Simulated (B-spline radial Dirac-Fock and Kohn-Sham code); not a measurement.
Satellites and hypersatellites of the K lines of Ra³⁺

System: the Ra³⁺ ion, 1s2 2s2 2p6 3s2 3p6 3d10 4s2 4p6 4d10 4f14 5s2 5p6 5d10 6s2 6p5.

Level of theory: ΔSCF Dirac-Fock with Breit, self-energy and vacuum polarisation, finite nucleus, configuration average; a radial atomic solver. Each two-hole energy is an average over J within one jj subconfiguration, not an observable level; in light atoms, where LS coupling holds, the j-resolved values are not observed lines, and for a K spectator the Kα1 hypersatellite is nearly forbidden. The model has no electron correlation.

Lines without a spectator: Kα2 (K-L2) 85425.2 eV, Kα1 (K-L3) 88464.6 eV, Kβ3 (K-M2) 99419.1 eV, Kβ1 (K-M3) 100117.5 eV. Shifts in eV with one spectator hole (a dash: not computed, or left out as unreliable):

| spectator hole | Kα2 | Kα1 | Kβ3 | Kβ1 |
| --- | --- | --- | --- | --- |
| K (1s) | +1295.7 | +1441.5 | +1691.8 | +1726.6 |
| L2 (2p1/2) | +178.5 | +254.3 | – | +448.8 |
| L3 (2p3/2) | +108.6 | +129.1 | +293.1 | – |
| M2 (3p1/2) | – | +42.9 | +74.8 | +89.5 |
| M3 (3p3/2) | +17.88 | – | +54.6 | +57.1 |
| M4 (3d3/2) | +5.29 | +2.44 | – | – |
| M5 (3d5/2) | -0.98 | +4.32 | – | – |

Run: 100 s of CPU time on 1 thread of Neoverse-N1 (shared host), peak memory 0.68 GiB.
